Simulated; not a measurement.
Consider the ligand exchange at the Al–C bond: `[CH3][AlH][C](=N)O` + `BO` → `B[O][AlH][CH3]` + `N=CO`.

Program: an electronic-structure code. Geometries: PBE0-D4/def2-TZVP. ΔE: electronic, gas phase. CBS: MP2 limit from def2 TZ/QZ plus the TZ coupled-cluster correction, frozen cores. This one scheme is used for every species. DFT in def2-TZVPP. B3LYP here is the variant with VWN-RPA as its local correlation; programs differ in this. One conformer a species, not always the lowest.

```tsv
level	ΔE (kcal/mol)	difference from CCSD(T)/CBS
PBE-D4	-31.9	2.5
r2SCAN-D4	-35.3	-0.9
PBE0-D4	-33.5	0.9
B3LYP-D4	-35.4	-1.0
ωB97M-V	-34.3	0.1
B2PLYP	-36.0	-1.6
PBE	-32.4	2.0
PBE0	-33.9	0.5
HF/def2-TZVPP	-40.2	-5.8
SCS-MP2/def2-TZVPP	-35.8	-1.4
CCSD/def2-TZVPP	-35.5	-1.1
CCSD(T)/def2-TZVPP	-34.5	-0.1
HF/def2-QZVPP	-40.5	-6.1
MP2/def2-QZVPP	-35.2	-0.8
SCS-MP2/def2-QZVPP	-35.9	-1.5
CCSD/CBS(def2)	-35.4	-1.0
CCSD(T)/CBS	-34.4	0
```

Largest T1 diagnostic among the species: 0.014.

In def2-TZVPP, CCSD(T) changes the Hartree–Fock value by +5.7 kcal/mol (the triples alone add +1.1 kcal/mol) and MP2 changes it by +5.0 kcal/mol. The D4 term adds +0.8 kcal/mol with B3LYP and +0.4 kcal/mol with PBE0; it sums over pairs of atoms, weighted by their polarisabilities, and B3LYP, whose exchange is more repulsive, gets the larger term. From PBE to PBE0 (25 % exact exchange), in def2-TZVPP and without D4, ΔE moves by −1.5 kcal/mol.

CCSD(T)/CBS has its own doubt, a few kJ/mol and more with outer-core shells, so smaller differences from it don't rank the levels.

Wall-clock times of runs on species here (5 to 11 atoms): PBE-D4/def2-TZVPP single point (4 runs), 0.75 to 3.1 s each on 2 to 4 threads; CCSD(T)/def2-QZVPP single point (2 runs), 37 s to 9.2 min each on 2 threads. They ran on various Arm Neoverse and Intel Xeon processors (where recorded). Some hosts were shared, and the program was a development build.
